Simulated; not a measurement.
Results of a calculation; reference values are marked as such.
All-electron atom: No+ in [Xe] 4f14 5d10 5f14 6p6 7s1 6d2 (not the ground configuration). Level of theory: Dirac Kohn-Sham, PBE, spin-unpolarised, spherical densities, finite nucleus; open shells fill j = l - 1/2 first; Fermi nuclear charge, rms radius 5.9 fm (estimated from 0.836 A^(1/3) + 0.57 fm) (a radial shooting solver on a logarithmic mesh with Libxc functionals).

Normalised radial functions P(r) = r R(r) (large component), r in bohr:

r	6p1/2	7s1/2
0.001087	0.0225	0.0342
0.001485	0.0293	0.0399
0.002029	0.0384	0.0454
0.002794	0.0510	0.0501
0.003817	0.0677	0.0523
0.005257	0.0905	0.0500
0.007181	0.1188	0.0407
0.00989	0.1529	0.0216
0.01351	0.1855	-0.0071
0.01846	0.2044	-0.0418
0.02542	0.1860	-0.0708
0.03473	0.1039	-0.0720
0.04782	-0.0538	-0.0262
0.06533	-0.2236	0.0537
0.08997	-0.2697	0.1063
0.1229	-0.0618	0.0488
0.1679	0.2832	-0.0925
0.2312	0.3491	-0.1347
0.3159	-0.0984	0.0409
0.4351	-0.5496	0.2047
0.5944	-0.2606	0.0458
0.8185	0.5690	-0.2647
1.118	1.0303	-0.2654
1.528	0.8516	0.1034
2.104	0.4094	0.5206
2.874	0.1197	0.6521
3.958	0.0181	0.4796
5.407	0.0013	0.2198
7.446	0.0000	0.0548
10.17	0.0000	0.0067

6p1/2: eigenvalue -52.388 eV, 4 radial nodes at r = 0.0434, 0.130, 0.300, 0.661 bohr, <r> = 1.32 bohr, 90 % of the charge inside 1.90 bohr. 7s1/2: eigenvalue -11.370 eV, 6 radial nodes at r = 0.0126, 0.0534, 0.138, 0.299, 0.622, 1.42 bohr, <r> = 3.18 bohr, 90 % of the charge inside 4.61 bohr.

Run time: the calculation behind this took 0.2 s of wall time on one thread (processor not recorded).
